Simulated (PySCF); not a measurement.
Ga, charge +1, triplet (a state made from the parent by changing its charge; the spin is typed, not shown lowest).

Here is a job for PySCF.
```python
from pyscf import gto, scf

mol = gto.M(
    atom='''
Ga    0.00000000    0.00000000    0.00000000
''',
    basis='6-31g**',
    charge=1,
    spin=2,
    verbose=3,
)

mf = scf.UHF(mol)
mf.kernel()
```

Question: What does this run give for the number of basis functions, HOMO energy, total energy, <S^2>?

Answer: 
The number of basis functions comes out as 32 and the HOMO energy comes out as -14.37 eV. The total energy is -1922.5780 Eh. The <S^2> is 2.001.

These values belong to the state on which the SCF converged, which isn't shown to be the lowest.
